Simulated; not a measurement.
A set of 12 reactions (ligand exchange), with CCSD(T)/CBS values in kJ/mol:

| reaction | ΔE |
| --- | --- |
| `[CH3][SnH]([NH2])[F]` + `CC(C)(C)N` → `[CH3][SnH]([F])[NH]C(C)(C)C` + NH₃ | -5.0 |
| `C[SiH]1[SiH2]S1` + H–F → `F[SiH]1[SiH2]S1` + CH₄ | -125.2 |
| `OB(F)CF` + `[NH2][AlH2]` → `OB(F)[NH][AlH2]` + `CF` | -93.9 |
| `O[SiH](F)[SiH3]` + HCl → `O[SiH]([SiH3])Cl` + H–F | 37.5 |
| `C[Si](F)(S)Cl` + CH₃OH → `CO[Si](F)(S)Cl` + CH₄ | -108.3 |
| `F[Si](F)(F)[AlH2]` + `N=C=CO` → `N=C=C[O][AlH2]` + `F[SiH](F)F` | -155.4 |
| `CO[SiH2]N` + `[NH2][GeH3]` → `CO[SiH2][NH][GeH3]` + NH₃ | -12.9 |
| `[SiH3][O][Ge][O][SiH3]` + `CN[SiH](O)O` → `CN([SiH3])[SiH](O)O` + `[OH][Ge][O][SiH3]` | 48.8 |
| `O=[CH][GeH3]` + `CNC` → `C[N](C)[GeH3]` + `C=O` | -25.0 |
| `C#C[Si](F)(Cl)Cl` + HCl → `C#C[Si](Cl)(Cl)Cl` + H–F | 47.0 |
| `C=[CH][GaH][GeH3]` + `C=C(N)O` → `C=C(N)[O][GeH3]` + `C=[CH][GaH2]` | 21.6 |
| `FCOB[SiH3]` + CH₃NH₂ → `CNBOCF` + SiH₄ | -152.7 |

Computed with an electronic-structure code on PBE0-D4/def2-TZVP structures; ΔE is electronic, products minus reactants. CCSD(T)/CBS adds triple-zeta CCSD(T) − MP2 to the extrapolated MP2 energy (def2 sets, frozen cores). This one scheme is used for every species. Functionals use def2-TZVPP. B3LYP here is the variant with VWN-RPA as its local correlation; programs differ in this. def2 core potentials past Kr. For Ga, Ge, Sn outer-core shells are correlated without core-valence functions, which leaves a few kJ/mol of doubt a bond. Scalar relativity is left out up to krypton. Each species was taken in one conformer, which may not be the lowest.

(1) Give the mean, mean absolute and largest difference (level minus CCSD(T)/CBS, kJ/mol) for: r2SCAN-D4, PBE0-D4, ωB97X-V, B2PLYP, PBE, PBE0, B3LYP, HF/def2-TZVPP, MP2/def2-TZVPP, CCSD/def2-TZVPP, HF/def2-QZVPP, MP2/def2-QZVPP, HF/CBS(def2), CCSD/CBS(def2). (Best estimate.)

The largest T1 diagnostic in the set is 0.015, for `N=C=C[O][AlH2]` (customary mark 0.02).

CCSD(T)/CBS is a level of theory with its own doubt, and the functionals carry their triple-zeta basis error, so these figures describe this set and don't rank the functionals.

Results:

(1) Computed: 
```csv
level,mean,mean absolute,largest
r2SCAN-D4,1.6,4.0,10.2
PBE0-D4,4.0,6.5,17.8
ωB97X-V,1.7,3.8,7.0
B2PLYP,1.0,5.8,-11.5
PBE,8.2,9.6,25.2
PBE0,6.3,7.2,18.4
B3LYP,4.8,8.0,17.9
HF/def2-TZVPP,0.0,14.2,-23.3
MP2/def2-TZVPP,-4.3,4.6,-13.7
CCSD/def2-TZVPP,0.3,3.5,8.4
HF/def2-QZVPP,-0.1,15.1,-25.0
MP2/def2-QZVPP,-4.1,4.3,-12.9
HF/CBS(def2),-0.1,15.3,-25.2
CCSD/CBS(def2),0.7,1.7,3.5
```

Wall times of runs on species here (2 to 22 atoms): PBE0-D4/def2-TZVPP single point (43 runs), 0.15 to 15 s each on 2 to 6 threads, plus one NVIDIA H100 GPU for 5 of the runs; wB97X-V/def2-TZVPP single point (43 runs), 0.4 to 15 s each on 2 to 6 threads, plus one NVIDIA H100 GPU for 5 of the runs; PBE0-D4/def2-TZVP relaxation (43 runs), 0.65 s to 7.6 min each on 2 to 6 threads, plus one NVIDIA H100 GPU for 6 of the runs; PBE0-D4/def2-TZVP vibrational analysis (35 runs), 1.2 s to 5.1 min each on 2 to 4 threads, plus one NVIDIA H100 GPU for one of the runs. They ran on various AMD EPYC, Arm Neoverse and Intel Xeon processors (where recorded). Some hosts and some GPUs were shared, so the times are rough. The program was a development build.
